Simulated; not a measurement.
Gas-phase electronic energies from the program, PBE0-D4/def2-TZVP geometries. CCSD(T)/CBS is the MP2 limit (def2-TZVPP, def2-QZVPP) plus CCSD(T) − MP2 in def2-TZVPP, frozen cores. This one scheme is used for every species. Double bonds are as drawn, so ΔE can hold a change between cis and trans. One conformer a species, not always the lowest.

Consider the formal exchange of groups at the Al–C bond: `N=[CH][AlH2]` + `O/C=C(/O)CF` → `O/C=C(/O)[CH2][AlH2]` + `N=CF`.

```csv
species,CCSD(T)/CBS(def2) energy (Eh)
`N=[CH][AlH2]`,-337.11808
`O/C=C(/O)CF`,-367.26006
`O/C=C(/O)[CH2][AlH2]`,-510.68538
`N=CF`,-193.72220
```

Work out ΔE.

ΔE = (-510.68538) + (-193.72220) − (-337.11808) − (-367.26006) = -0.02944 Eh = -0.80 eV.

Largest T1 diagnostic among the species: 0.013.

From r2SCAN to r2SCAN0 (25 % exact exchange), in def2-TZVPP and without D4, ΔE moves by +0.05 eV. At CCSD(T), def2-SVP lies +0.09 eV from the extrapolated value and def2-TZVPP −0.02 eV. In def2-TZVPP, CCSD(T) changes the Hartree–Fock value by −0.35 eV (the triples alone add −0.08 eV) and MP2 changes it by −0.50 eV.

Wall-clock times of runs on species here (5 to 13 atoms): PBE0-D4/def2-TZVPP single point (4 runs), 0.75 to 3.4 s each on 2 to 4 threads; CCSD(T)/def2-QZVPP single point, 5.7 min on 2 threads. They ran on AMD EPYC 9R45 or Arm Neoverse V2. The hosts were shared, and the program was a development build.
